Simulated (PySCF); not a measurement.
Several structures and their simulated spectra, in scrambled order.

A. `O=Cc1ccco1`
B. `InChI=1S/C7H10/c1-3-7-5-4-6(7)2/h3H,2,4-5H2,1H3/b7-3-`
C. `C=C=N`
D. SMILES N#Cc1nnn2ccccc12

Spectrum 1. ¹³C{¹H} NMR (computed): δ 146.3 (C), 133.4 (CH), 130.9 (CH), 124.7 (CH), 121.4 (CH), 117.6 (C), 116.9 (C).

Spectrum 2. ¹³C{¹H} NMR (computed): δ 182.3 (CH), 160.3 (C), 152.6 (CH), 124.6 (CH), 119.8 (CH).

Spectrum 3. ¹³C{¹H} NMR (computed): δ 155.4 (C), 144.5 (C), 130.7 (CH), 113.8 (CH2), 28.2 (CH2), 27.8 (CH2), 18.2 (CH3).

Spectrum 4. ¹³C{¹H} NMR (computed): δ 196.1 (C), 28.9 (CH2).

How the numbers were obtained: PBE0/pcSseg-1 with gauge-including orbitals, spin–spin couplings from B3LYP/pcJ-1 (spin–dipole term left out of most H,H and C,H couplings), geometry from GFN2-xTB, in PySCF 2.14.0 with density-fitted response routines (equivalent nuclei averaged, non-relativistic Hamiltonian, no solvent, a single conformation).

Referencing at the same level of theory: ¹³C (186.93 ppm) against TMS. Shifts are as computed. Against solution values, carbons near 30 ppm lie about +3 ppm off and those near 130 ppm about +5 ppm. Of 1211 compounds with measured shifts, 218 miss one by over three times the rms of a fit or turn the order of signals round; such compounds aren't used in these exercises.

**Question.** Match each spectrum to its structure.

**Answer.** 1–D, 2–A, 3–B, 4–C.

- Spectrum 1 (D): 7 ¹³C signals; δC 133.4 is an aromatic CH; δC 117.6 is a nitrile carbon.
- Spectrum 2 (A): 5 ¹³C signals; δC 182.3 is an aldehyde carbonyl carbon; δC 160.3 is a substituted aromatic carbon next to the ring oxygen.
- Spectrum 3 (B): 7 ¹³C signals; δC 155.4 is a fully substituted alkene carbon; δC 144.5 is a fully substituted alkene carbon.
- Spectrum 4 (C): 2 ¹³C signals; δC 196.1 is a cumulene carbon; δC 28.9 is a terminal =CH2 carbon.

Wall times with 6 to 17 atoms in the input: PBE0/pcSseg-1 NMR shielding (4 runs), 2.1 s to 1.7 min each; B3LYP/pcJ-1 indirect spin-spin coupling (3 runs), 3.1 to 57 s each. They ran on one thread (processor not recorded). The times give a sense of scale, and aren't a controlled comparison.
